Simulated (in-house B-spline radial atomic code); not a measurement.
A calculation on the curium ion Cm³⁺: its settings, and results tabulated from the run. Computed with a radial B-spline atomic code at the basis-set limit: scalar-relativistic (X2C) LDA VWN5, spin-polarised, spherical fractional occupations, Fermi nucleus of rms radius 5.81532 fm.

Command:
```bash
python run_scf.py task.json out
```
Settings (nuclear radius in fm, mass in u):
```
Z                96
configuration    [Rn] 5f7
hamiltonian      x2c
method           lda,vwn
spin_polarised   True
nucleus          fermi
rms_radius       5.81532
atomic_mass      247.07035
speed_of_light   137.035999084
```

Output (hartree, bohr):
```
 radial grid: 77 intervals, B-splines of order 8, outer radius 51.8919 bohr

 iter        energy (Eh)    residual
    1      -31196.395779    1.68e+00
    2      -31208.041662    6.81e-01
    3      -31217.138900    1.58e-01
    4      -31217.699820    5.35e-02
    5      -31217.752967    2.49e-02
    6      -31217.765847    5.24e-03
    7      -31217.766122    2.81e-03
    8      -31217.766456    3.05e-04
    9      -31217.766458    8.00e-06
   10      -31217.766458    6.85e-07

 total energy                    -31217.76646
 kinetic                           39151.4788
 electron-nucleus                 -81391.4894
 Hartree                           11530.9199
 exchange-correlation               -508.6757

 orbital      occ     eigenvalue          <r>       <r^2>       <1/r>       r_max
 1s up      1.000     -4704.1924    0.0118465 0.000204625     155.182    0.006416
 1s down    1.000     -4704.1925    0.0118465 0.000204625     155.182    0.006416
 2s up      1.000      -894.6407     0.052674  0.00336419     37.4005     0.04499
 2s down    1.000      -894.6390    0.0526737  0.00336416     37.4007     0.04499
 2p up      3.000      -739.6507    0.0497389  0.00305327     26.2576     0.03815
 2p down    3.000      -739.6492    0.0497386  0.00305322     26.2577     0.03815
 3s up      1.000      -229.7825     0.138054   0.0219825     13.0846      0.1285
 3s down    1.000      -229.7522     0.138048   0.0219807     13.0856      0.1285
 3p up      3.000      -186.9763     0.142588   0.0237186     10.1872      0.1315
 3p down    3.000      -186.9451      0.14258   0.0237165     10.1879      0.1315
 3d up      5.000      -149.1065     0.131087   0.0200888     9.13648       0.108
 3d down    5.000      -149.0810     0.131078   0.0200859     9.13715       0.108
 4s up      1.000       -60.7171     0.299006    0.101111     5.48892      0.2857
 4s down    1.000       -60.6948     0.299019    0.101115     5.48805      0.2857
 4p up      3.000       -46.6514     0.322307    0.118143     4.47937      0.3057
 4p down    3.000       -46.6306     0.322288     0.11812     4.47916      0.3058
 4d up      5.000       -32.4306     0.335415     0.12949     3.96522      0.3098
 4d down    5.000       -32.4079     0.335338    0.129411     3.96552      0.3098
 5s up      1.000       -14.5644     0.614642    0.422609     2.42738      0.5868
 5s down    1.000       -14.4654     0.613198    0.420658     2.43559      0.5859
 5p up      3.000       -10.0818     0.690534    0.535472      2.0051      0.6509
 5p down    3.000        -9.9594     0.688597    0.532595     2.01276      0.6495
 4f up      7.000       -18.1179     0.327956    0.125389      3.6099      0.2662
 4f down    7.000       -18.0860     0.327805    0.125226     3.61059      0.2663
 5d up      5.000        -5.3630     0.806847    0.739227     1.65238      0.7338
 5d down    5.000        -5.2190     0.804737    0.735966     1.65892      0.7315
 6s up      1.000        -2.9838      1.33891     2.00042     1.01629       1.232
 6s down    1.000        -2.8510      1.35208      2.0418     1.00404       1.237
 6p up      3.000        -1.8832      1.63403     2.99218    0.795901       1.467
 6p down    3.000        -1.7830      1.66428     3.10713    0.778603       1.482
 5f up      7.000        -1.1853      1.19091     1.70811     1.10973      0.9205

 Slater integrals (Eh)
   F0(6p up,6p up)               0.550484
   F2(6p up,6p up)               0.301642
   F0(6p up,6p down)             0.545517
   F2(6p up,6p down)             0.298805
   F0(6p up,5f up)               0.617685
   F2(6p up,5f up)               0.277308
   G2(6p up,5f up)               0.185090
   G4(6p up,5f up)               0.136676
   F0(6p down,6p down)           0.540702
   F2(6p down,6p down)           0.296182
   F0(6p down,5f up)             0.609939
   F2(6p down,5f up)             0.271667
   F0(5f up,5f up)               0.764314
   F2(5f up,5f up)               0.379381
   F4(5f up,5f up)               0.247272
   F6(5f up,5f up)               0.181337
```


One-electron X2C: radii and densities carry no picture-change correction, so inner-shell <1/r> comes out high (for 1s by about 2 % at Z = 33, 5 % at 54, 10 % at 75, 30 % at 118) and <r> low.

Cost: a run of the calculation behind this took 0.4 s (wall time) on one thread (processor not recorded).
